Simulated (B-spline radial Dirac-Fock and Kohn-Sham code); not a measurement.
**Form factor and incoherent scattering function of Ra⁵⁷⁺**

System: Ra⁵⁷⁺, configuration [Ar] 3d10 4s2 4p1.

Input of the calculation (task.json; shells as n, l, electrons):

```json
{"items": [{
  "Z": 88,
  "q": 57,
  "cfg": [[1, 0, 2], [2, 0, 2], [2, 1, 6], [3, 0, 2], [3, 1, 6], [3, 2, 10], [4, 0, 2], [4, 1, 1]],
  "A": 226,
  "rrms": 5.7211,
  "do": ["scatter"],
  "s": [0.0, 0.09, 0.11, 0.13, 0.16, 0.19, 0.23, 0.28, 0.35, 0.42, 0.51, 0.62, 0.76, 0.92, 1.13, 1.37, 1.67, 2.03, 2.48, 3.01, 3.67, 4.47, 5.44],
  "pz": [0, 0.1, 0.14, 0.21, 0.3, 0.43, 0.62, 0.89, 1.3, 1.9, 2.7, 3.8, 5.5, 8.0, 11.0, 17.0, 24.0, 34.0, 49.0, 71.0, 100.0],
  "hv_scatter": [1000, 2000, 5000, 20000, 30000, 100000, 500000, 1000000]
}]}
```

Launch: `python xray_run.py task.json out`

Model: Dirac-Fock densities. Program: a radial atomic solver. f₀ is the Fourier transform of the spherical electron density, S the Waller-Hartree incoherent function, and s = sin θ/λ. The electron scattering factor follows from the Mott-Bethe formula f_e = 0.023934 Å⁻¹·(Z − f₀)/s².

```csv
s (Å⁻¹),f₀,S,f_e (Å)
0,31.000,0.000,–
0.09,30.951,0.054,168.568
0.11,30.927,0.080,112.890
0.13,30.899,0.112,80.867
0.16,30.847,0.169,53.434
0.19,30.785,0.237,37.933
0.23,30.685,0.345,25.931
0.28,30.536,0.506,17.543
0.35,30.280,0.777,11.277
0.42,29.974,1.096,7.873
0.51,29.510,1.567,5.382
0.62,28.845,2.215,3.683
0.76,27.869,3.117,2.492
0.92,26.614,4.200,1.736
1.13,24.824,5.624,1.184
1.37,22.700,7.187,0.833
1.67,20.100,9.020,0.583
2.03,17.237,11.059,0.411
2.48,14.169,13.366,0.287
3.01,11.268,15.713,0.203
3.67,8.617,18.168,0.141
4.47,6.601,20.610,0.098
5.44,5.322,22.893,0.067
```

f₀ starts at the number of electrons, 31, and has fallen to half at s ≈ 2.28 Å⁻¹. The sum of ⟨r²⟩ over the electrons is 0.8151 bohr². For an ion f_e diverges as s goes to zero, because of the net charge.
